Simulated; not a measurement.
Program: an electronic-structure code. Geometries: PBE0-D4/def2-TZVP. ΔE: electronic, gas phase. CCSD(T)/CBS adds triple-zeta CCSD(T) − MP2 to the extrapolated MP2 energy (def2 sets, frozen cores). This one scheme is used for every species. Each species was taken in one conformer, which may not be the lowest.

`CC([SiH3])CCl` + PH₃ → `[SiH3]P` + `CCCCl`  (ligand exchange at the Si–C bond)

```
        species  CCSD/CBS(def2) energy (Eh)
`CC([SiH3])CCl`                  -868.39662
            PH₃                  -342.71583
      `[SiH3]P`                  -632.99752
        `CCCCl`                  -578.12720
```

(1) Work out ΔE.

Largest T1 diagnostic among the species: 0.013.

Answers

(1) ΔE = (-632.99752) + (-578.12720) − (-868.39662) − (-342.71583) = -0.01227 Eh = -32.2 kJ/mol. CCSD(T)/CBS gives -31.0 kJ/mol.

In def2-TZVPP, CCSD(T) changes the Hartree–Fock value by +9.4 kJ/mol (the triples alone add +1.2 kJ/mol) and MP2 changes it by +11.3 kJ/mol. The D4 term adds +6.6 kJ/mol with B3LYP and +3.9 kJ/mol with PBE0; it sums over pairs of atoms, weighted by their polarisabilities, and B3LYP, whose exchange is more repulsive, gets the larger term.

B3LYP here is the variant with VWN-RPA as its local correlation; programs differ in this.

Wall-clock times of runs on species here (4 to 14 atoms): PBE0-D4/def2-TZVPP single point (4 runs), 0.65 to 4.2 s each; CCSD(T)/def2-TZVPP single point (4 runs), 1 s to 11 min each. They ran on 2 to 4 threads of Arm Neoverse V1 or Arm Neoverse V2 (where recorded). Some hosts were shared with other jobs. The program was a development build.
